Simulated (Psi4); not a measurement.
P$_{2}$, charge +1, doublet, at a GFN2-xTB geometry (a state made from the parent by changing its charge; the spin is typed, not shown lowest).

Input for Psi4:
```
memory 2 GB

molecule mol {
1 2
P    -0.000000   -0.000000   -0.984938
P     0.000000    0.000000    0.984938
}

set {
  basis def2-svp
  reference uks
}

energy('blyp')
print_variables()
```

**Question.** Estimate the number of basis functions that BLYP/def2-SVP in Psi4 1.11 returns for this input.

**Answer.** 36

**Question.** Give the nuclear repulsion energy at this geometry.

**Answer.** 60.4428 Eh

Neither value depends on the functional or on the state on which the SCF converges: the first follows from the atoms and the basis set, the second from the nuclear charges and positions.
